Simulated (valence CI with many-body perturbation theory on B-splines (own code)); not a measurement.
# Bk LXXXII: what each term of the Hamiltonian does

Calculated by valence CI with perturbative core correlation (CI+MBPT): six valence electrons over a frozen Dirac-Fock core [Ne], a basis of 9 s, 9 p, 8 d, 6 f, 3 g, 1 h functions for each j, with the one-electron correlation potential Σ1, the two-electron term Σ2, the three-electron term Σ3, Breit, model QED; selected CI, second order for the rest, scaled by the run's own slope (own B-spline code, finite nucleus).

The last digits are not significant, and no measured levels were compared; by estimate large intervals hold to a few tenths of a per cent, small ones and those within an open d or f shell to about a per cent. Among the levels kept, up to 1400 cm⁻¹ of a level comes from second order outside the variational space, and about a tenth of that is noise between levels of different J, which matters for small intervals.

Each rung adds one term. CI alone is the Dirac-Coulomb CI over the frozen core; QED comes last and gives the full result, which names the levels. Energies are above (3s^2 3p1/2^2 3p3/2^2) J=2 on the same rung, in Ry.

Levels are named by their leading jj configuration (3d3/2^4 stands for four electrons in 3d with j = 3/2), which in mixed levels can hold well under half, so a name can repeat and another be missing. Letters in brackets count levels of one name in rising energy.

```csv
Level,CI alone,Σ1,Σ2,Σ3,Breit,QED,Full
(3s^2 3p1/2^2 3p3/2^2) J=0,1.99,0.000,-0.001,-0.004,+0.101,-0.001,2.08
(3s^2 3p1/2^2 3p3/2 3d3/2) J=2,24.95,-0.025,-0.032,-0.026,-0.033,-0.232,24.60
(3s^2 3p1/2^2 3p3/2 3d3/2) J=3,25.97,-0.025,-0.032,-0.030,-0.123,-0.232,25.53
(3s^2 3p1/2^2 3p3/2 3d3/2) J=1,25.89,-0.025,-0.035,-0.029,-0.009,-0.233,25.56
(3s^2 3p1/2^2 3p3/2 3d3/2) J=0,25.80,-0.025,-0.028,-0.026,+0.099,-0.233,25.59
(3s^2 3p1/2^2 3p3/2 3d5/2) J=4,46.31,-0.002,-0.025,-0.031,-0.549,-0.184,45.52
(3s^2 3p1/2^2 3p3/2 3d5/2) J=2,47.20,-0.002,-0.040,-0.036,-0.471,-0.185,46.47
(3s^2 3p1/2^2 3p3/2 3d5/2) J=3,49.05,-0.002,-0.057,-0.049,-0.514,-0.184,48.24
(3s^2 3p1/2^2 3p3/2 3d5/2) J=1,50.16,-0.002,-0.048,-0.053,-0.376,-0.184,49.50
(3s^2 3p1/2^2 3d3/2^2) J=2,50.98,-0.050,-0.063,-0.057,-0.060,-0.465,50.29
(3s^2 3p1/2^2 3d3/2^2) J=0,53.50,-0.049,-0.059,-0.063,+0.127,-0.464,52.99
(3s^2 3p1/2^2 3d3/2 3d5/2) J=3,72.93,-0.027,-0.075,-0.067,-0.529,-0.417,71.82
(3s^2 3p1/2^2 3d3/2 3d5/2) J=2,74.03,-0.027,-0.076,-0.069,-0.497,-0.417,72.95
(3s^2 3p1/2^2 3d3/2 3d5/2) J=4,74.61,-0.027,-0.073,-0.072,-0.686,-0.417,73.34
(3s^2 3p1/2^2 3d3/2 3d5/2) J=1,74.50,-0.027,-0.078,-0.069,-0.333,-0.417,73.57
(3s^2 3p1/2^2 3d5/2^2) J=4,95.77,-0.005,-0.085,-0.078,-1.032,-0.369,94.21
(3s^2 3p1/2^2 3d5/2^2) J=2,96.67,-0.004,-0.085,-0.079,-0.881,-0.369,95.25
(3s^2 3p1/2^2 3d5/2^2) J=0,99.15,-0.004,-0.073,-0.082,-0.672,-0.368,97.95
(3s^2 3p1/2 3p3/2^3) J=1,99.71,+0.032,+0.035,-0.004,-1.045,+0.030,98.76
(3s^2 3p1/2 3p3/2^3) J=2,100.70,+0.032,+0.030,-0.007,-1.131,+0.030,99.65
(3s 3p1/2^2 3p3/2^3) J=2,121.06,+0.005,+0.009,+0.009,-0.453,-0.714,119.91
(3s^2 3p1/2 3p3/2^2 3d3/2) J=1 [a],122.47,+0.006,+0.005,-0.007,-0.812,-0.381,121.28
(3s^2 3p1/2 3p3/2^2 3d3/2) J=2 [a],123.65,+0.007,+0.003,-0.023,-1.166,-0.214,122.26
(3s^2 3p1/2 3p3/2^2 3d3/2) J=0,123.78,+0.007,+0.006,-0.024,-1.138,-0.202,122.43
(3s^2 3p1/2 3p3/2^2 3d3/2) J=1 [b],124.29,+0.006,-0.008,-0.017,-0.888,-0.401,122.98
(3s^2 3p1/2 3p3/2^2 3d3/2) J=3 [a],124.53,+0.007,+0.002,-0.027,-1.298,-0.200,123.02
(3s^2 3p1/2 3p3/2^2 3d3/2) J=4,125.29,+0.007,+0.005,-0.030,-1.418,-0.200,123.65
(3s^2 3p1/2 3p3/2^2 3d3/2) J=2 [b],126.66,+0.007,-0.005,-0.031,-1.171,-0.210,125.25
(3s^2 3p1/2 3p3/2^2 3d3/2) J=3 [b],128.25,+0.007,-0.034,-0.041,-1.241,-0.202,126.74
(3s^2 3p1/2 3p3/2^2 3d3/2) J=2 [c],129.24,+0.006,-0.050,-0.039,-1.053,-0.286,127.82
(3s^2 3p1/2 3p3/2^2 3d3/2) J=1 [c],129.92,+0.007,-0.046,-0.040,-1.027,-0.254,128.56
```

The middle columns are the shifts that each term adds.

How does the ionisation energy move along the ladder, and which term matters most?

CI alone 11393, + Σ1 11394, + Σ2 11394, + Σ3 11393, + Breit 11381, + QED 11378 eV. The largest step is Breit, -12 eV. NIST lists 11380 ± 160 eV (theoretical).

Cost: the run behind this needed 7.6 min of wall time on one thread of Intel Xeon at 2.3 GHz. The host was shared with other jobs, which can slow a run.
